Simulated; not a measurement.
Species: the fermium ion Fm58+. Configuration: [Kr] 4d6 (the NIST ground configuration).

Calculated with a radial shooting solver on a logarithmic mesh with Libxc functionals: non-relativistic Kohn-Sham, LB94 model potential, spin-polarised, spherical densities, point nucleus; open shells are filled with parallel spins first (spin-orbit coupling, left out, can overturn this in heavy ions); relativity is left out, which matters for an element this heavy.

Energy parts (eV):
| part | energy |
|---|---|
| kinetic | 781246.66 |
| electron-nucleus | -1703216.51 |
| Hartree | 151259.89 |
(The LB94 potential has no energy functional, so no total or exchange-correlation energy is given.)

Orbitals (lengths in bohr, moments of r in powers of bohr; <r^-3> diverges for s and p1/2):
orbital	occ.	eigenvalue (eV)	<r^-3>
1s down	1	-122905.0	-
1s up	1	-122904.7	-
2s up	1	-24327.90	-
2s down	1	-24324.33	-
2p up	3	-23711.46	36670
2p down	3	-23709.55	36680
3s down	1	-8561.719	-
3s up	1	-8561.288	-
3p up	3	-8264.490	8729
3p down	3	-8263.723	8714
3d up	5	-7715.975	1597
3d down	5	-7712.134	1595
4s up	1	-4126.658	-
4s down	1	-4115.326	-
4p up	3	-3987.318	2903
4p down	3	-3976.208	2909
4d up	5	-3737.993	518.0
4d down	1	-3728.279	521.3

The highest occupied level is 4d down at -3728.3 eV. The electron density at the nucleus is 7.243e+05 e/bohr^3. Summed over all electrons, <r^2> = 1.743 bohr^2, which gives a Langevin (diamagnetic) susceptibility term of -1.38 x 10^-6 cm^3/mol.

The calculation behind this needed 0.13 s (wall time) on one thread (processor not recorded).
